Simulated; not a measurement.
Consider the formal exchange of groups at a Ge–N bond: `[OH][GeH2][NH]CF` + `O[SiH2]OCF` → `O[SiH2][O][GeH2][OH]` + `FCNCF`.

Calculated with an electronic-structure code (gas phase, PBE0-D4/def2-TZVP geometries, no zero-point term in ΔE). CCSD(T)/CBS adds triple-zeta CCSD(T) − MP2 to the extrapolated MP2 energy (def2 sets, frozen cores). DFT in def2-TZVPP. For Ge outer-core shells are correlated without core-valence functions, which leaves a few kJ/mol of doubt a bond. Scalar relativity is left out up to krypton. One conformer a species, not always the lowest.

`[OH][GeH2][NH]CF`:

Cartesian coordinates in Å:
```
O 0.974 -1.429 -1.449
Ge 0.951 -0.929 0.256
N 0.298 0.786 0.452
C -1.080 0.994 0.319
F -1.559 0.677 -0.975
H 0.141 -1.217 -1.880
H -0.004 -1.811 1.079
H 2.414 -0.969 0.696
H 0.852 1.511 0.018
H -1.348 2.040 0.484
H -1.638 0.347 0.999
```

`O[SiH2]OCF`:

```xyz
10

O    -0.588    0.315    1.836
Si    0.120   -0.807    0.872
O    -0.170   -0.512   -0.728
C     0.125    0.653   -1.393
F     1.487    0.817   -1.495
H    -1.543    0.301    1.921
H    -0.450   -2.157    1.077
H     1.560   -0.728    1.186
H    -0.264    1.533   -0.869
H    -0.276    0.585   -2.407
```

`O[SiH2][O][GeH2][OH]`:

Z-matrix (Å, degrees):
```
Si
O 1 1.631
O 1 1.642 2 112.4
H 1 1.481 2 110.9 3 -116.4
H 1 1.484 2 106.4 3 121.0
Ge 2 1.772 1 134.7 3 87.2
H 3 0.958 1 117.8 2 69.9
O 6 1.768 2 108.2 1 95.3
H 6 1.535 2 105.3 1 -145.7
H 6 1.530 2 110.7 1 -19.5
H 8 0.960 6 113.1 2 63.4
```

`FCNCF`:

Cartesian coordinates in Å:
```
F 1.266 -1.453 -0.560
C 0.764 -0.208 -0.933
N -0.495 0.086 -0.383
C -0.605 0.421 0.977
F -0.452 -0.663 1.839
H 0.701 -0.216 -2.023
H 1.489 0.539 -0.598
H -1.249 -0.485 -0.735
H 0.174 1.142 1.237
H -1.593 0.838 1.180
```

(1) Is it downhill or uphill in electronic energy at CCSD(T)/CBS, and by how much? (Best estimate.)

(2) What do these levels give: ωB97X-V, ωB97M-V, r2SCAN, MP2/def2-TZVPP, SCS-MP2/def2-QZVPP, MP2/CBS(def2)? (Estimate.)

Largest T1 diagnostic among the species: 0.012.

## Answers

(1) The calculation gave: Downhill: ΔE = -54.1 kJ/mol.

(2) The calculation gave: ωB97X-V -54.0, ωB97M-V -53.6, r2SCAN -55.0, MP2/def2-TZVPP -56.2, SCS-MP2/def2-QZVPP -57.2, MP2/CBS(def2) -56.0 kJ/mol.

In def2-TZVPP, CCSD(T) changes the Hartree–Fock value by +7.4 kJ/mol (the triples alone add +1.2 kJ/mol) and MP2 changes it by +5.5 kJ/mol.

Wall-clock times of runs on species here (10 to 11 atoms): PBE0-D4/def2-TZVPP single point (4 runs), 3.7 to 6 s each on 2 to 4 threads; wB97X-V/def2-TZVPP single point (4 runs), 8 to 13 s each on 2 to 4 threads; wB97M-V/def2-TZVPP single point (4 runs), 14 to 19 s each on 2 to 4 threads; MP2/def2-QZVPP single point (4 runs), 8.5 to 30 s each on 2 to 4 threads, plus one NVIDIA H100 GPU for one of the runs; PBE0-D4/def2-TZVP vibrational analysis, 3.1 min on 4 threads; CCSD(T)/def2-TZVPP single point (4 runs), 12 s to 5.4 min each on 2 to 4 threads, plus one NVIDIA H100 GPU for one of the runs. They ran on various AMD EPYC and Arm Neoverse processors. The hosts and some GPUs were shared with other jobs. The program was a development build.
